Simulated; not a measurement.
Reaction (formal exchange of groups at the Se–Si bond): `N=C(O)[SiH2][SeH]` + `BN[SiH3]` → `[SiH3]NB[SeH]` + `N=C(O)[SiH3]`

Program: an electronic-structure code. Geometries: PBE0-D4/def2-TZVP. ΔE: electronic, gas phase. CBS: MP2 limit from def2 TZ/QZ plus the TZ coupled-cluster correction, frozen cores. Functionals use def2-TZVPP. For Se outer-core shells are correlated without core-valence functions, which leaves a few kJ/mol of doubt a bond. Scalar relativity is left out up to krypton. One conformer a species, not always the lowest.

```json
{"species": "`N=C(O)[SiH2][SeH]`", "PBE-D4 energy (Eh)": "-2861.53802"}
{"species": "`BN[SiH3]`", "PBE-D4 energy (Eh)": "-372.51398"}
{"species": "`[SiH3]NB[SeH]`", "PBE-D4 energy (Eh)": "-2773.75227"}
{"species": "`N=C(O)[SiH3]`", "PBE-D4 energy (Eh)": "-460.30731"}
```

(1) Work out ΔE.

Largest T1 diagnostic among the species: 0.014.

Results:

(1) ΔE = (-2773.75227) + (-460.30731) − (-2861.53802) − (-372.51398) = -0.00758 Eh = -19.9 kJ/mol. CCSD(T)/CBS gives -18.0 kJ/mol.

In def2-TZVPP, CCSD(T) changes the Hartree–Fock value by −5.7 kJ/mol (the triples alone add −0.8 kJ/mol) and MP2 changes it by −4.5 kJ/mol.

Wall times of runs on species here (9 to 10 atoms): PBE-D4/def2-TZVPP single point (4 runs), 1.1 to 3.3 s each; CCSD(T)/def2-TZVPP single point (4 runs), 13 s to 4.8 min each. They ran on 2 to 4 threads of various Arm Neoverse and Intel Xeon processors. The hosts were shared, so the times are rough. The program was a development build.
